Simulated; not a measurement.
C$_{2}$H$_{6}$F$_{2}$NSc, SMILES `C[N](C)[Sc]([F])[F]`, relaxed with RKS PBE0-D4/def2-TZVP from a GFN2-xTB geometry. The force threshold is 0.005 eV/Å; the program also tests the step.

Total charge 0; spin multiplicity 1.

Start:

```xyz
12

C    -1.115   -0.812   -0.448
N     0.030    0.001   -0.014
C    -0.273    0.536    1.321
Sc    1.686    0.333   -1.057
F     3.042    1.323   -0.455
F     1.960   -0.329   -2.691
H    -2.030   -0.200   -0.482
H    -1.291   -1.637    0.260
H    -0.931   -1.231   -1.444
H     0.564    1.139    1.691
H    -0.461   -0.286    2.030
H    -1.179    1.163    1.289
```

```
step  energy (eV)  largest force (eV/Å)  largest move (Å)
   1  -29790.0513                 1.589             0.000
   2  -29790.2067                 0.586             0.085
   3  -29790.2548                 0.106             0.132
   4  -29790.2560                 0.027             0.015
   5  -29790.2561                 0.003             0.008
```

End:

```xyz
12

C    -1.087   -0.804   -0.479
N     0.013    0.003   -0.008
C    -0.234    0.545    1.307
Sc    1.655    0.325   -1.037
F     2.957    1.396   -0.259
F     1.784   -0.465   -2.713
H    -2.020   -0.224   -0.542
H    -1.281   -1.657    0.188
H    -0.879   -1.205   -1.476
H     0.612    1.153    1.645
H    -0.391   -0.249    2.052
H    -1.129    1.184    1.322
```

Hardware: 4 threads of an Arm Neoverse V2 on a shared host. Wall time 27 s, peak host memory 0.74 GiB.
